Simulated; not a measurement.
C₂H₈AlO, charge +1, singlet, at a GFN2-xTB geometry (such geometries of metal compounds can be far from the true shape). Base run: the program with B3LYP/def2-SV(P).

Geometry (Å):
```xyz
12

Al     0.2164    -0.1807     0.1710
C      1.8149     0.0427    -0.9550
H      2.6733    -0.4993    -0.5444
H      2.1161     1.0952    -1.0416
H      1.6591    -0.3351    -1.9742
C     -0.9321    -0.7798     1.6526
H     -1.7897    -1.3677     1.2996
H     -1.3326     0.0626     2.2322
H     -0.3814    -1.4140     2.3554
O     -1.0316     0.8612    -0.8151
H     -0.8426     1.3372    -1.6378
H     -1.9602     1.0026    -0.5769
```
Charge +1, spin multiplicity 1.
All else is at the program's defaults.
Base energy -398.27511 Eh.

The base run was repeated with changes; each row names its change, and settings that it needs were set with it.

```tsv
change	ΔE vs base (kcal/mol)
base	0.000
point_charge = charge:-1.0 position_ang:-4.2812, 1.7593, -3.3797	-70.9
point_charge = charge:0.5 position_ang:2.865, 0.5226, 4.9882	26.28
final_grid = 4, 8, 17	?
accuracy = high	0.005
fitting.mean_field = cc-pVTZ-JKFIT	-0.025
final_grid = 6, 12, 29	-0.004
fitting.mean_field = def2-universal-JKFIT	-0.033
final_grid = 14, 28, 59	0.000
lower_state_search = full	0.000
final_grid = 10, 20, 41	0.000
```

Q: Fill in the missing entries.

A: 
- final_grid = 4, 8, 17, ΔE vs base (kcal/mol): 0.322
